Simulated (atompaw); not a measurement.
**Scattering properties, PAW (atompaw) potential for mercury (Hg)**

mercury, PAW, made with atompaw 4.2.0.5 (LDA (PW92), scalar-relativistic). Core [Kr] 4d10 4f14, reference 5s2 5p6 5d10 6s1.75 6p0.25. Waves: 5s (bound): rc 1.30 bohr; 6s (bound): rc 1.40 bohr; 5p (bound): rc 1.80 bohr; 6p (bound): rc 1.85 bohr; 5d (bound): rc 2.55 bohr; 5d channel at 1.55 Ry: rc 2.55 bohr. Local part: bessel scheme, radius 1.80 bohr. Core correction: smooth core density matched at 2.35 bohr. Augmentation charge: sinc compensation charge, radius 1.85 bohr; PAW radius 2.55 bohr; waves and projectors: custom rrkj gramschmidtortho.

The phase is arctan(r·u′/u) with u = r·R(r), unwrapped; energies in Ry, scanned from -11 to 5 Ry. A pole is an energy at which the radial function vanishes at the test radius. The pseudo phase is shifted by a multiple of π to meet the all-electron one at the reference energy, and phase errors are pseudo minus all-electron; the curves can meet again beyond the range given. Levels narrower than the energy grid can be missing from the lists of poles.

```json
{"channel": "s", "radius (bohr)": "2.56", "reference energy (Ry)": "-0.56", "poles, all-electron": "-8.73, 1.33", "poles, pseudo": "-8.73, 1.33", "unbroken range about the reference energy with phases within 0.05 rad": "the whole range", "phase error 1 Ry above the reference energy (rad)": "+0.000"}
{"channel": "p", "radius (bohr)": "2.56", "reference energy (Ry)": "-0.11", "poles, all-electron": "-4.92, 3.10", "poles, pseudo": "-4.92, 3.04", "unbroken range about the reference energy with phases within 0.05 rad": "the whole range", "phase error 1 Ry above the reference energy (rad)": "-0.002"}
{"channel": "d", "radius (bohr)": "2.56", "reference energy (Ry)": "-0.78", "poles, all-electron": "-0.49", "poles, pseudo": "-0.48", "unbroken range about the reference energy with phases within 0.05 rad": "below 2.3", "phase error 1 Ry above the reference energy (rad)": "+0.005"}
```

Phases in the p channel:

| E (Ry) | all-electron | pseudo |
| --- | --- | --- |
| -11.00 | 1.449 | 1.449 |
| -10.52 | 1.446 | 1.446 |
| -10.04 | 1.442 | 1.442 |
| -9.56 | 1.439 | 1.439 |
| -9.08 | 1.435 | 1.435 |
| -8.60 | 1.431 | 1.431 |
| -8.12 | 1.426 | 1.426 |
| -7.64 | 1.421 | 1.421 |
| -7.16 | 1.415 | 1.415 |
| -6.68 | 1.408 | 1.408 |
| -6.20 | 1.399 | 1.399 |
| -5.72 | 1.387 | 1.387 |
| -5.24 | 1.356 | 1.356 |
| -4.76 | -1.718 | -1.718 |
| -4.28 | -1.759 | -1.759 |
| -3.80 | -1.779 | -1.779 |
| -3.32 | -1.798 | -1.798 |
| -2.84 | -1.822 | -1.822 |
| -2.36 | -1.851 | -1.852 |
| -1.88 | -1.893 | -1.893 |
| -1.40 | -1.954 | -1.954 |
| -0.92 | -2.055 | -2.056 |
| -0.44 | -2.256 | -2.256 |
| 0.04 | -2.752 | -2.752 |
| 0.52 | -3.689 | -3.690 |
| 1.00 | -4.244 | -4.245 |
| 1.48 | -4.466 | -4.469 |
| 1.96 | -4.579 | -4.581 |
| 2.44 | -4.648 | -4.651 |
| 2.92 | -4.697 | -4.702 |
| 3.40 | -4.736 | -4.743 |
| 3.88 | -4.771 | -4.780 |
| 4.36 | -4.805 | -4.819 |
| 4.84 | -4.842 | -4.864 |

Cost: the atompaw run behind this needed 27 s (wall time) on one thread (processor not recorded).
